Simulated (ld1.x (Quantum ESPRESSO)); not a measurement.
**How hard is this curium (Cm) TM potential?**

Cm (Z = 96), norm-conserving Troullier–Martins (Kleinman–Bylander form), made with ld1.x (Quantum ESPRESSO) 7.5 (LDA (PZ), scalar-relativistic). Core [Xe] 4f14 5d10, reference 5f7 6s2 6p6 6d1 7s1 7p0 (charge +1). Waves: 6s (bound): rc 1.55 bohr; 6p (bound): rc 2.65 bohr; 6d (bound): rc 3.60 bohr; 5f (bound): rc 1.40 bohr. Local part: all-electron potential smoothed inside 3.20 bohr (lloc = -1). Core correction: a·sin(br)/r model core inside 1.20 bohr.

Occupied shells without a wave of their own: 7s. They enter only through the test configuration that unscreens the potential, and ld1.x also counts them in the model core charge.

The pseudo-atom Hamiltonian at the reference potential is diagonalised in spherical Bessel functions j_l(qr) that vanish at 20 bohr, with q² up to the cutoff. All-electron valence levels (Ry): 6s -4.6154, 7s -0.7489, 6p -2.3960, 7p -0.4138, 6d -0.5951, 5f -0.9861.

Question: How do the lowest levels (Ry) of each channel move with the cutoff, and are there ghosts?

Answer:

```csv
cutoff (Ry),s #1,s #2,s #3,p #1,p #2,p #3,d #1,f #1,Σ f·Δε (mRy)
8,-4.0986,-0.7306,-0.2152,-2.3630,-0.4046,-0.1262,-0.5824,-0.0770,7612.4
12,-4.2594,-0.7311,-0.2157,-2.3947,-0.4101,-0.1277,-0.5947,-0.0771,7086.5
21,-4.5478,-0.7338,-0.2158,-2.3958,-0.4102,-0.1278,-0.5951,-0.0774,6498.5
30,-4.5698,-0.7341,-0.2158,-2.3960,-0.4103,-0.1278,-0.5951,-0.0780,6448.7
40,-4.5841,-0.7342,-0.2158,-2.3960,-0.4103,-0.1278,-0.5951,-0.0796,6408.5
50,-4.6053,-0.7344,-0.2158,-2.3960,-0.4103,-0.1278,-0.5951,-0.0984,6234.0
70,-4.6133,-0.7345,-0.2158,-2.3960,-0.4103,-0.1278,-0.5951,-0.6479,2371.5
90,-4.6142,-0.7345,-0.2158,-2.3960,-0.4103,-0.1278,-0.5951,-0.9101,534.8
110,-4.6152,-0.7345,-0.2158,-2.3960,-0.4103,-0.1278,-0.5951,-0.9765,67.5
160,-4.6154,-0.7345,-0.2158,-2.3960,-0.4103,-0.1278,-0.5951,-0.9860,0.8
200,-4.6154,-0.7345,-0.2158,-2.3960,-0.4103,-0.1278,-0.5951,-0.9860,0.4
400,-4.6154,-0.7345,-0.2158,-2.3960,-0.4103,-0.1278,-0.5951,-0.9861,0.0
```

Result: no extra level below or beside the all-electron valence levels (s, p, d, f tested); 10 mRy is reached at 140 Ry and 1 mRy at 160 Ry.

ld1.x takes every shell without a wave as core, so the model core holds the 7s electrons as well and exchange and correlation see them twice. This cancels in the reference configuration, but the file is broken for other ones, and its errors say nothing about a proper core correction. 1 of 9 tests not solved or not reliable.

Run time: the calculation behind this needed 3.6 s of wall time on one thread (processor not recorded).
